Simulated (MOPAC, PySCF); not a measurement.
Singlet and triplet states: GeXY, Y = hydroxy. All species are isolated molecules in the gas phase. One relaxed conformer stands for each species; it need not be the lowest. Strings in code marks are SMILES.

Quantity: adiabatic spin-state energy, in kcal/mol. For a triplet the (2e,2o) space is a single restricted open-shell determinant. Coupled cluster starts from unrestricted HF for open shells and from restricted HF for singlets. Semi-empirical values (MOPAC) are differences of heats of formation.

Level 1: BP86/6-31G* // B3LYP-D3(BJ)/def2-TZVP (PySCF)
Level 2: PBE/6-31G* // B3LYP-D3(BJ)/def2-TZVP (PySCF)
Level 3: HF/3-21G // B3LYP-D3(BJ)/def2-TZVP (PySCF)
Level 4: AM1 // B3LYP-D3(BJ)/def2-TZVP (MOPAC)

```csv
species,level 2,level 3,level 4
`N#[C][Ge][OH]`: multiplicity 3 minus multiplicity 1,52.3,40.6,-0.89
`[OH][Ge][SiH3]`: multiplicity 3 minus multiplicity 1,31.2,19.9,-15.5
`[NH2][Ge][OH]`: multiplicity 3 minus multiplicity 1,57.6,56.6,16.0
`O=[CH][Ge][OH]`: multiplicity 3 minus multiplicity 1,24.7,34.1,-8.90
`[OH][Ge][SH]`: multiplicity 3 minus multiplicity 1,55.1,44.0,0.26
`[BH2][Ge][OH]`: multiplicity 3 minus multiplicity 1,8.77,7.06,-13.7
`[OH][GeH]`: multiplicity 3 minus multiplicity 1,42.6,29.4,-7.69
`[C-]#[N+][Ge][OH]`: multiplicity 3 minus multiplicity 1,61.4,52.7,4.52
```

Task: What does level 1 give for each?

Result: 
- `N#[C][Ge][OH]`: multiplicity 3 minus multiplicity 1: 53.5
- `[OH][Ge][SiH3]`: multiplicity 3 minus multiplicity 1: 31.9
- `[NH2][Ge][OH]`: multiplicity 3 minus multiplicity 1: 58.5
- `O=[CH][Ge][OH]`: multiplicity 3 minus multiplicity 1: 25.2
- `[OH][Ge][SH]`: multiplicity 3 minus multiplicity 1: 55.9
- `[BH2][Ge][OH]`: multiplicity 3 minus multiplicity 1: 9.82
- `[OH][GeH]`: multiplicity 3 minus multiplicity 1: 43.8
- `[C-]#[N+][Ge][OH]`: multiplicity 3 minus multiplicity 1: 62.6
